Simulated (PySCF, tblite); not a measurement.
Isomers of C6H9FO2Si, one GFN2-xTB conformer each. Single-point energies are computed at PBE0/pcSseg-1 (PySCF, gas phase, no added dispersion term), electronic only.

Question: Rank them by PBE0/pcSseg-1 energy, lowest first (kcal/mol).
A. `[CH3:1][CH2:2][Si@H:3]([F:4])[C:5]1=[CH:6][CH2:7][O:8][C:9]1=[O:10]` with C1–C2–Si3–F4 -61°, C2–Si3–C5–C6 119°
B. `[CH2:1]=[CH:2][CH2:3][C:4]1=[C:5]([O:6][SiH2:7][OH:8])[C@H:9]1[F:10]` with C1–C2–C3–C4 -114°, C2–C3–C4–C5 -123°, C4–C5–O6–Si7 172°, C5–O6–Si7–O8 176°, O6–Si7–O8–H 35°
C. `[CH3:1][CH2:2][C@@H:3]1[CH:4]=[C:5]([SiH2:6][F:7])[C:8](=[O:9])[O:10]1` with C1–C2–C3–C4 54°, C4–C5–Si6–F7 -1°
D. `[CH3:1][O:2][Si@@H:3]1[CH2:4][C:5]([C:6]([CH3:7])=[O:8])=[C:9]1[F:10]` with C1–O2–Si3–C4 175°, C4–C5–C6–C7 -175°

Answer: A (0.0), C (6.7), D (54.8), B (73.9).

As drawn, the lowest has a C=O bond, a C(=O)–O unit and an Si–F bond, which the highest lacks; the highest has a three-membered ring, an O–H bond and an Si–O bond, which the lowest lacks. GFN2-xTB itself gives, in the same order: 11.8, 0.0, 58.8, 45.3. GFN2-xTB puts CC[C@@H]1C=C([SiH2]F)C(=O)O1 lowest instead; measured from each level's own lowest isomer, the values differ by up to 28.6 kcal/mol (C=CCC1=C(O[SiH2]O)[C@H]1F: 45.3 against 73.9).

Question: Which frontier levels, dipoles and rotational constants go with these structures?

Answer: 
```tsv
SMILES	HOMO (eV, PBE0/pcSseg-1)	LUMO (eV)	dipole (D)	A, B, C (MHz)
CC[Si@H](F)C1=CCOC1=O	-8.13	-1.63	3.26	2078, 707.1, 570.2
CC[C@@H]1C=C([SiH2]F)C(=O)O1	-8.16	-1.71	3.80	1771, 762.1, 619.0
CO[Si@@H]1CC(C(C)=O)=C1F	-7.24	-1.69	4.28	2304, 633.7, 534.8
C=CCC1=C(O[SiH2]O)[C@H]1F	-7.21	0.08	1.99	2915, 459.1, 416.0
```

Question: What happens when harmonic zero-point energies from GFN2-xTB frequencies are added?

Answer: 
```json
{"SMILES": "CC[Si@H](F)C1=CCOC1=O", "ZPE (kcal/mol)": "87.0", "electronic (kcal/mol)": "0.0", "with ZPE (kcal/mol)": "0.0"}
{"SMILES": "CC[C@@H]1C=C([SiH2]F)C(=O)O1", "ZPE (kcal/mol)": "86.2", "electronic (kcal/mol)": "6.7", "with ZPE (kcal/mol)": "5.9"}
{"SMILES": "CO[Si@@H]1CC(C(C)=O)=C1F", "ZPE (kcal/mol)": "85.8", "electronic (kcal/mol)": "54.8", "with ZPE (kcal/mol)": "53.6"}
{"SMILES": "C=CCC1=C(O[SiH2]O)[C@H]1F", "ZPE (kcal/mol)": "83.3", "electronic (kcal/mol)": "73.9", "with ZPE (kcal/mol)": "70.1"}
```

The zero-point energies span 3.7 kcal/mol. The order is unchanged.

Wall times with 19 atoms in the input: PBE0/pcSseg-1 NMR shielding in PySCF (4 runs), 38 s to 1.7 min each. They ran on one thread of various Arm Neoverse and Intel Xeon processors. Each time covers all that its run computed. The hosts were shared with other jobs, which can slow a run.
